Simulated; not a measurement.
Geometry optimisation, DFT PBE, scalar-relativistic, plane waves, PAW.

input.yaml

```yaml
crystal:
  lattice:
    - [7.67918, 0.0, 0.0]
    - [0.0, 7.67918, 0.0]
    - [0.0, 0.0, 21.554362]
  atoms:
    - { symbol: H, position: [0.409392, 0.0, 0.0463943] }
    - { symbol: H, position: [0.090608, 0.0, 0.0463943] }
    - { symbol: H, position: [0.909392, 0.0, 0.0463943] }
    - { symbol: H, position: [0.590608, 0.0, 0.0463943] }
    - { symbol: H, position: [0.409392, 0.5, 0.0463943] }
    - { symbol: H, position: [0.090608, 0.5, 0.0463943] }
    - { symbol: H, position: [0.909392, 0.5, 0.0463943] }
    - { symbol: H, position: [0.590608, 0.5, 0.0463943] }
    - { symbol: Si, position: [0.25, 0.0, 0.0865486] }
    - { symbol: Si, position: [0.75, 0.0, 0.0865486] }
    - { symbol: Si, position: [0.25, 0.5, 0.0865486] }
    - { symbol: Si, position: [0.75, 0.5, 0.0865486] }
    - { symbol: Si, position: [0.25, 0.25, 0.1495289] }
    - { symbol: Si, position: [0.75, 0.25, 0.1495289] }
    - { symbol: Si, position: [0.25, 0.75, 0.1495289] }
    - { symbol: Si, position: [0.75, 0.75, 0.1495289] }
    - { symbol: Si, position: [0.0, 0.25, 0.2125092] }
    - { symbol: Si, position: [0.5, 0.25, 0.2125092] }
    - { symbol: Si, position: [0.0, 0.75, 0.2125092] }
    - { symbol: Si, position: [0.5, 0.75, 0.2125092] }
    - { symbol: Si, position: [0.0, 0.0, 0.2754895] }
    - { symbol: Si, position: [0.5, 0.0, 0.2754895] }
    - { symbol: Si, position: [0.0, 0.5, 0.2754895] }
    - { symbol: Si, position: [0.5, 0.5, 0.2754895] }
    - { symbol: Si, position: [0.25, 0.0969069, 0.3338303] }
    - { symbol: Si, position: [0.75, 0.0969069, 0.3338303] }
    - { symbol: Si, position: [0.25, 0.4030931, 0.3338303] }
    - { symbol: Si, position: [0.75, 0.4030931, 0.3338303] }
    - { symbol: H, position: [0.75, 0.0310198, 0.3968738] }
    - { symbol: H, position: [0.25, 0.4689802, 0.3968738] }
    - { symbol: H, position: [0.75, 0.4689802, 0.3968738] }
    - { symbol: Zr, position: [0.9116386, 0.6751844, 0.5174991], spin: 1.0 }
    - { symbol: Cl, position: [0.8739592, 0.9588156, 0.4815022] }
    - { symbol: Cl, position: [0.6850257, 0.5009143, 0.4815022] }
    - { symbol: Cl, position: [1.1758911, 0.5661241, 0.4815022] }
    - { symbol: Cl, position: [0.9116386, 0.6751844, 0.6255978] }
magnetization:
  spin_polarized: true
basis:
  ecutwfc: 420.0
kpoints:
  mp_grid: { grid: [2, 2, 1] }
hamiltonian:
  xc: pbe
  pseudopotentials: { kind: paw, paw: { folder: soft_1 } }
scf:
  occupations: { method: gaussian, width: 0.05 }
  lower_state_search: "off"
relax:
  f_tol: 0.03
  max_steps: 60
  adjacent_minimum: "off"
  constraints: [{ sites: [0, 1, 2, 3, 4, 5, 6, 7, 8, 9, 10, 11] }]
output:
  write_density: true
  write_potential: true
  elf: true
  volumetric_format: npy
```

Command:

```bash
$ dft run input.yaml --threads 4 --pin off --max-ram 10240MiB --backend cpu --events-out ev --progress --plain --runs-dir out
```

Question: Where does it end, and by what steps?

Answer: The run converged. The force dipped under the threshold on the way, but the program's further checks kept it going. Limits of this set-up: slab without dipole correction, no dispersion correction for a molecule that may bind weakly, a typed lattice constant that wasn't relaxed here. After 14 steps the energy has fallen by 1.708 eV; Cl34 moved furthest, 1.70 Å.

```tsv
step	energy less start (eV)	largest force component (eV/Å)	accepted
0	0.0000	1.960	yes
1	-0.9980	0.647	yes
2	-1.2844	0.281	yes
3	-1.4565	0.169	yes
4	-1.5638	0.116	yes
5	-1.6340	0.064	yes
6	-1.6757	0.054	yes
7	-1.6936	0.117	yes
8	-1.7035	0.073	yes
9	-1.7034	0.098	no
10	-1.7035	0.073	yes
11	-1.7034	0.100	no
12	-1.7066	0.005	yes
13	-1.7076	0.009	yes
14	-1.7079	0.004	yes
```

```xyz
36
Lattice="7.6792 0.0000 0.0000 0.0000 7.6792 0.0000 0.0000 0.0000 21.5544" Properties=species:S:1:pos:R:3
H 3.144 0.000 1.000
H 0.696 0.000 1.000
H 6.983 0.000 1.000
H 4.535 0.000 1.000
H 3.144 3.840 1.000
H 0.696 3.840 1.000
H 6.983 3.840 1.000
H 4.535 3.840 1.000
Si 1.920 0.000 1.865
Si 5.759 0.000 1.865
Si 1.920 3.840 1.865
Si 5.759 3.840 1.865
Si 1.920 1.918 3.166
Si 5.759 1.920 3.165
Si 1.920 5.759 3.277
Si 5.759 5.760 3.274
Si 0.003 1.923 4.484
Si 3.836 1.922 4.485
Si -0.002 5.757 4.687
Si 3.842 5.757 4.688
Si -0.004 0.088 5.958
Si 3.843 0.088 5.960
Si -0.004 3.747 5.962
Si 3.843 3.747 5.963
Si 1.919 0.737 7.124
Si 5.760 0.712 7.182
Si 1.920 3.139 7.176
Si 5.759 3.127 7.182
H 5.761 0.176 8.586
H 1.919 3.662 8.584
H 5.758 3.659 8.588
Zr 6.929 5.344 12.681
Cl 6.857 7.523 11.854
Cl 5.015 4.193 12.023
Cl 8.806 4.250 11.841
Cl 7.040 5.405 15.010
```

Whether the end is a true minimum wasn't checked by a vibrational analysis.

Run time: 4.8 min on 4 threads of Arm Neoverse V2, on a shared host, peak memory 3.1 GiB.
